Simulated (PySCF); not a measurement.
C4H10OSi, SMILES C[SiH2]C1COC1. Heavy atoms are numbered as in [CH3:1][SiH2:2][CH:3]1[CH2:4][O:5][CH2:6]1. Hydrogens are named by the atom that carries them.

Geometry optimised at PBE0-D3(BJ)/def2-SVP. The structure was generated by enumeration, and PubChem lists no compound with its InChIKey, so it may never have been made. The values are those of a single conformer.

All values below come from PySCF with PBE/def2-TZVP.

Atomic charges (e), one atom of each kind:

```csv
atom,meta-Löwdin,IAO,Mulliken
C1 (CH3),-0.59,-0.73,-0.47
Si2 (SiH2),0.59,0.74,0.15
C3 (CH),-0.34,-0.43,-0.13
C4 (CH2),0.01,-0.04,-0.02
O5,-0.39,-0.41,-0.26
H on C1,0.13,0.16,0.13
H on Si2,-0.10,-0.12,-0.03
H on C3,0.12,0.15,0.10
H on C4,0.10,0.13,0.08
```

Question: Give the Mayer and Wiberg (Löwdin basis) orders of the bonds. (Estimate from the structure and the level; the computed values follow.)

Answer: 
```json
[
 {"bond": "C1–Si2", "Mayer": "1.01", "Wiberg": "1.24"},
 {"bond": "Si2–C3", "Mayer": "0.99", "Wiberg": "1.08"},
 {"bond": "C3–C4", "Mayer": "1.03", "Wiberg": "1.16"},
 {"bond": "C4–O5", "Mayer": "1.07", "Wiberg": "1.45"},
 {"bond": "C3–C6", "Mayer": "1.04", "Wiberg": "1.16"},
 {"bond": "O5–C6", "Mayer": "1.07", "Wiberg": "1.45"}
]
```
